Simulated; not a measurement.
Values are calculated unless marked as measured or tabulated.
Species: Ra13+. Configuration: [Xe] 4f14 5d7. Level of theory: scalar-relativistic Kohn-Sham, SCAN, spin-polarised, spherical densities, finite nucleus; open shells are filled with parallel spins first (spin-orbit coupling, left out, can overturn this in heavy ions); meta-GGA in the generalised Kohn-Sham scheme; Fermi nuclear charge, rms radius 5.7211 fm (a radial shooting solver on a logarithmic mesh with Libxc functionals).

Radial electron density D(r) = 4 pi r^2 rho(r):

```
   r/bohr * D(r) (the largest magnitude, 170, reaches the edge; | marks zero)
0.0008561 |    *
0.0009808 |     *
 0.001124 |      *
 0.001287 |       *
 0.001475 |        *
 0.001676 |          *
 0.001921 |            *
   0.0022 |              *
 0.002521 |                 *
 0.002888 |                    *
 0.003309 |                       *
 0.003791 |                          *
 0.004343 |                             *
 0.004976 |                                *
 0.005701 |                                  *
 0.006531 |                                     *
 0.007483 |                                      *
 0.008573 |                                       *
 0.009822 |                                       *
  0.01125 |                                       *
  0.01289 |                                      *
  0.01465 |                                    *
  0.01679 |                                   *
  0.01923 |                                   *
  0.02204 |                                    *
  0.02525 |                                       *
  0.02892 |                                           *
  0.03314 |                                                *
  0.03796 |                                                    *
  0.04349 |                                                      *
  0.04983 |                                                     *
  0.05709 |                                                  *
  0.06541 |                                              *
  0.07494 |                                           *
  0.08585 |                                           *
  0.09836 |                                              *
   0.1127 |                                                  *
   0.1281 |                                                   *
   0.1467 |                                                *
   0.1681 |                                         *
   0.1926 |                                 *
   0.2207 |                              *
   0.2528 |                                *
   0.2896 |                                   *
   0.3318 |                                   *
   0.3802 |                               *
   0.4356 |                       *
    0.499 |                *
   0.5717 |            *
    0.655 |          *
   0.7504 |         *
   0.8597 |       *
    0.985 |     *
    1.119 |   *
    1.283 | *
    1.469 |*
    1.684 *
    1.929 *
     2.21 *
    2.532 *
      2.9 *
```

D(r) has 4 maxima, at r = 0.00936, 0.0449, 0.126, 0.314 bohr, and minima at 0.0185, 0.0799, 0.224 bohr, inside which lie 1.85, 10.91, 30.10 electrons.

Cost: the run behind this took 0.23 s on one thread (processor not recorded).
